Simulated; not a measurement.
Relaxation of [PtO]+ (multiplicity 2). Method: PBE0/def2-TZVP with def2 ECPs, unrestricted as run.

Input:
```yaml
crystal:
  periodic: [false, false, false]
  atoms:
    - { symbol: Pt, position_ang: [0.001, -0.0233, -0.9163] }
    - { symbol: O, position_ang: [-0.001, 0.0233, 0.9163] }
basis:
  gaussian: { orbitals: def2-TZVP }
hamiltonian:
  xc: pbe0
total_charge: 1
magnetization:
  spin_polarized: true
  initial_magnetization: 1
relax:
  f_tol: 0.004
  max_steps: 150
  escape_saddle: false
```

Output:

```
[...]
integrals: 0.01 GiB planned
565 factors; their error is unknown
mean field: 0.20 GiB planned
mean field evaluation 1: about -5262.4349 eV, gradient 6.7e1 eV
mean field evaluation 2: about -5081.8832 eV, gradient 1.6e2 eV
mean field evaluation 4: about -5277.5250 eV, gradient 2.0e1 eV
mean field evaluation 8: about -5279.2565 eV, gradient 4.5e-1 eV
mean field evaluation 16: about -5279.3281 eV, gradient 1.7e-1 eV
mean field evaluation 32: about -5240.2500 eV, gradient 1.7e2 eV
mean field evaluation 64: about -5279.3865 eV, gradient 3.0e-4 eV
mean field evaluation 96: about -5279.9511 eV, gradient 6.7e-5 eV
mean field evaluation 128: about -5278.9715 eV, gradient 3.0e0 eV
mean field evaluation 160: about -5280.0445 eV, gradient 6.0e0 eV
mean field evaluation 192: about -5279.0245 eV, gradient 9.0e-3 eV
mean field evaluation 224: about -5279.4432 eV, gradient 1.1e0 eV
mean field -5280.24708245 eV, -194.0455012001 hartree, gradient 1.5e-5 eV, S^2 1.763791; 14 other end points of the search recorded, 0 dependent functions left out
the calculation of the forces begins
reference -5280.24710483 eV, -194.0455020225 hartree; 13, 12 occupied and 58, 59 virtual orbitals, 565 factors
relax step   1: F+E_penalty+E_count = -5280.24708245 eV  Δ(F+E_penalty+E_count) = +0.000e0 eV  max|allowed force component| = 2.777e0 eV/Å  Δτ_max = 0.0000 Å  (595 SCF iters, accepted)
these checks for a lower state are left out or cut short: starts, cluster_reference, orbital_swaps, neighbouring_geometries, increment
integrals: 0.01 GiB planned
565 factors; their error is unknown
mean field: 0.20 GiB planned
mean field evaluation 256: about -5280.0754 eV, gradient 2.7e-1 eV
mean field -5280.39424883 eV, -194.0509094647 hartree, gradient 2.3e-5 eV, S^2 1.763313; 1 other end points of the search recorded, 0 dependent functions left out
the calculation of the forces begins
reference -5280.39427159 eV, -194.0509103011 hartree; 13, 12 occupied and 58, 59 virtual orbitals, 565 factors
relax step   2: F+E_penalty+E_count = -5280.39424883 eV  Δ(F+E_penalty+E_count) = -1.472e-1 eV  max|allowed force component| = 1.160e0 eV/Å  Δτ_max = 0.0359 Å  (121 SCF iters, accepted)
these checks for a lower state are left out or cut short: starts, cluster_reference, orbital_swaps, neighbouring_geometries, increment
integrals: 0.01 GiB planned
565 factors; their error is unknown
mean field: 0.20 GiB planned
mean field -5280.41262451 eV, -194.0515847584 hartree, gradient 1.0e-5 eV, S^2 1.763002; 1 other end points of the search recorded, 0 dependent functions left out
the calculation of the forces begins
reference -5280.41264749 eV, -194.0515856032 hartree; 13, 12 occupied and 58, 59 virtual orbitals, 565 factors
relax step   3: F+E_penalty+E_count = -5280.41262451 eV  Δ(F+E_penalty+E_count) = -1.838e-2 eV  max|allowed force component| = 4.361e-1 eV/Å  Δτ_max = 0.0227 Å  (111 SCF iters, accepted)
these checks for a lower state are left out or cut short: starts, cluster_reference, orbital_swaps, neighbouring_geometries, increment
integrals: 0.01 GiB planned
565 factors; their error is unknown
mean field: 0.20 GiB planned
mean field evaluation 288: about -5280.1087 eV, gradient 1.0e-2 eV
mean field -5280.41500063 eV, -194.0516720792 hartree, gradient 2.2e-5 eV, S^2 1.763083; 1 other end points of the search recorded, 0 dependent functions left out
the calculation of the forces begins
reference -5280.41502356 eV, -194.0516729219 hartree; 13, 12 occupied and 58, 59 virtual orbitals, 565 factors
relax step   4: F+E_penalty+E_count = -5280.41500063 eV  Δ(F+E_penalty+E_count) = -2.376e-3 eV  max|allowed force component| = 1.003e-2 eV/Å  Δτ_max = 0.0057 Å  (103 SCF iters, accepted)
these checks for a lower state are left out or cut short: starts, cluster_reference, orbital_swaps, neighbouring_geometries, increment
integrals: 0.01 GiB planned
565 factors; their error is unknown
mean field: 0.20 GiB planned
mean field -5280.41500195 eV, -194.0516721278 hartree, gradient 3.4e-5 eV, S^2 1.763081; 1 other end points of the search recorded, 0 dependent functions left out
the calculation of the forces begins
reference -5280.41502488 eV, -194.0516729706 hartree; 13, 12 occupied and 58, 59 virtual orbitals, 565 factors
relax step   5: F+E_penalty+E_count = -5280.41500195 eV  Δ(F+E_penalty+E_count) = -1.323e-6 eV  max|allowed force component| = 1.842e-4 eV/Å  Δτ_max = 0.0001 Å  (81 SCF iters, accepted)
integrals: 0.01 GiB planned
565 factors; their error is unknown
mean field: 0.20 GiB planned
mean field evaluation 320: about -5279.2473 eV, gradient 1.9e-1 eV
mean field evaluation 352: about -5279.2334 eV, gradient 9.7e-2 eV
mean field evaluation 384: about -5280.1525 eV, gradient 2.0e-4 eV
mean field evaluation 416: about -5278.9298 eV, gradient 1.2e-1 eV
mean field evaluation 448: about -5279.1875 eV, gradient 1.8e0 eV
mean field evaluation 480: about -5279.2125 eV, gradient 6.0e-2 eV
mean field evaluation 512: about -5279.4257 eV, gradient 1.1e0 eV
mean field -5280.41500195 eV, -194.0516721278 hartree, gradient 3.4e-5 eV, S^2 1.763081; 15 other end points of the search recorded, 0 dependent functions left out
the calculation of the forces begins
reference -5280.41502488 eV, -194.0516729706 hartree; 13, 12 occupied and 58, 59 virtual orbitals, 565 factors
Total energy: -5280.41502488 eV, -194.0516729706 hartree
Atom 0 at     0.000942    -0.021951    -0.863248 Å, force    -0.000000     0.000005     0.000184 eV/Å
Atom 1 at    -0.000942     0.021951     0.863248 Å, force     0.000000    -0.000005    -0.000184 eV/Å
Dipole moment:     0.000411    -0.009568    -0.376278 e Å
```

Vibrations at the relaxed geometry, end of the output:

```
the calculation of the forces begins
reference -5280.41490615 eV, -194.0516686072 hartree; 13, 12 occupied and 58, 59 virtual orbitals, 565 factors
these checks for a lower state are left out or cut short: stability, starts, cluster_reference, orbital_swaps, neighbouring_geometries, increment
integrals: 0.01 GiB planned
565 factors; their error is unknown
mean field: 0.20 GiB planned
mean field evaluation 320: about -5280.4149 eV, gradient 7.1e-2 eV
mean field -5280.41488282 eV, -194.0516677498 hartree, gradient 1.4e-6 eV, S^2 1.763064; 0 other end points of the search recorded, 0 dependent functions left out
the calculation of the forces begins
reference -5280.41490576 eV, -194.0516685930 hartree; 13, 12 occupied and 58, 59 virtual orbitals, 565 factors
Total energy: -5280.41502488 eV, -194.0516729706 hartree
Atom 0 at     0.000942    -0.021951    -0.863248 Å, force    -0.000000     0.000005     0.000192 eV/Å
Atom 1 at    -0.000942     0.021951     0.863248 Å, force     0.000000    -0.000005    -0.000192 eV/Å
Dipole moment:     0.000411    -0.009568    -0.376278 e Å
Vibrations: 836.60 cm⁻¹, zero-point energy 0.051862 eV
```

Outcome: the intended bonds are there; minimum. <S²> is 1.76 against 0.75 for a pure state, so the energy is that of a mixture of spin states. Spin–orbit coupling is left out, which matters for heavy atoms. At this level the state lies 25.90 kJ/mol above the end found at multiplicity 4. Bonds are judged by distance (1.2 times the sum of covalent radii, 1.32 for bridging hydrogen, 1.5 where pieces are held stiffly; atoms across a flat four-ring of two O, N, S or halogen bridges, and doubly bridged s-block atoms, are not joined).
